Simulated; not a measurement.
`NB1BC1` + H₂ → `B1BC1` + NH₃ at 400 K and 1 bar (hydrogenolysis of a B–N bond).

Calculated with an electronic-structure code (gas phase, PBE0-D4/def2-TZVP geometries, no zero-point term in ΔE). CBS: MP2 limit from def2 TZ/QZ plus the TZ coupled-cluster correction, frozen cores. This one scheme is used for every species. One conformer a species, not always the lowest. Close contacts that the SMILES don't draw, and that count in the energies: H···B 1.43 Å in `B1BC1`.

```csv
species,CCSD(T)/CBS energy (Eh),H − E (kJ/mol),S (J/(mol·K))
`NB1BC1`,-145.31902,202.7,313.3
H₂,-1.17544,38.0,139.0
`B1BC1`,-89.96035,147.0,276.6
NH₃,-56.50880,104.2,203.1
```

H − E and S are ideal-gas, rigid-rotor, harmonic terms from PBE0-D4/def2-TZVP, for one conformer and one mirror image of each species. For small species the MP2-based limit differs from directly extrapolated CCSD(T) by up to some mEh (0.8 for H₂); such offsets cancel only in part. 1 Eh = 2625.50 kJ/mol, R = 8.31446 J/(mol·K).

Question: By hand: ΔE, ΔH, ΔS and ΔG.

Answer: ΔE = (-89.96035) + (-56.50880) − (-145.31902) − (-1.17544) = 0.02531 Eh = 66.5 kJ/mol. Δ(H − E) = 147.0 + 104.2 − 202.7 − 38.0 = 10.5, so ΔH = 77.0 kJ/mol. ΔS = 276.6 + 203.1 − 313.3 − 139.0 = 27.4 J/(mol·K). ΔG = 77.0 − 400 × (27.4)/1000 = 66.0 kJ/mol.

Question: By hand: the equilibrium constant, and the temperature at which ΔG would vanish if ΔH and ΔS stayed fixed.

Answer: log₁₀ K = −ΔG/(RT ln 10) = -8.6. ΔG = 0 at ΔH/ΔS = 2810 K, far beyond where these terms or the molecules hold.

ΔH outweighs TΔS. A doubt of 5 kJ/mol in ΔE shifts log₁₀ K by 0.7 here. Other conformers and mirror images would add mixing entropy, several J/(mol·K) or more a flexible species. These are equilibria of isolated gas molecules and say nothing of rates. Largest T1 diagnostic: 0.013 (customary marks: 0.02 for closed shells, 0.045 for open ones).

Wall-clock times of runs on species here (2 to 9 atoms): PBE0-D4/def2-TZVP relaxation (4 runs), 0.15 to 22 s each; PBE0-D4/def2-TZVP vibrational analysis (4 runs), 0.15 to 94 s each. They ran on 2 threads of various AMD EPYC and Arm Neoverse processors (where recorded). Some hosts were shared with other jobs. The program was a development build.
